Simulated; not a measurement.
All-electron atom: Ac in [Rn] 6d1 7s2. Method: Dirac Kohn-Sham, PBEsol, spin-unpolarised, spherical densities, point nucleus; open shells fill j = l - 1/2 first; computed with a radial shooting solver on a logarithmic mesh with Libxc functionals.

Unscreened Slater integrals over Kohn-Sham orbitals (hartree). Large and small components are both included. Empty in this configuration: 6d5/2.

F0(6d3/2,6d3/2): 0.26334
F2(6d3/2,6d3/2): 0.13401
F0(6d3/2,7s1/2): 0.22759
G2(6d3/2,7s1/2): 0.090517
F0(6d3/2,6p3/2): 0.31852
F2(6d3/2,6p3/2): 0.14275
G1(6d3/2,6p3/2): 0.15408
G3(6d3/2,6p3/2): 0.095317
F0(6d3/2,6p1/2): 0.32668
G1(6d3/2,6p1/2): 0.12024
F0(6d3/2,6d5/2): 0.25561
F2(6d3/2,6d5/2): 0.12955
G2(6d3/2,6d5/2): 0.12929
G4(6d3/2,6d5/2): 0.084108
F0(7s1/2,7s1/2): 0.20800
F0(7s1/2,6p3/2): 0.25494
G1(7s1/2,6p3/2): 0.028402
F0(7s1/2,6p1/2): 0.25861
G1(7s1/2,6p1/2): 0.017346
F0(7s1/2,6d5/2): 0.22307
G2(7s1/2,6d5/2): 0.094500
F0(6p3/2,6p3/2): 0.43908
F2(6p3/2,6p3/2): 0.23927
F0(6p3/2,6p1/2): 0.46473
G2(6p3/2,6p1/2): 0.24139
F0(6p3/2,6d5/2): 0.30478
F2(6p3/2,6d5/2): 0.13106
G1(6p3/2,6d5/2): 0.13462
G3(6p3/2,6d5/2): 0.083466
F0(6p1/2,6p1/2): 0.49746
F0(6p1/2,6d5/2): 0.31174
G3(6p1/2,6d5/2): 0.064354
F0(6d5/2,6d5/2): 0.24854
F2(6d5/2,6d5/2): 0.12596
F4(6d5/2,6d5/2): 0.081829

Run time: the calculation behind this took 0.24 s on one thread (processor not recorded).
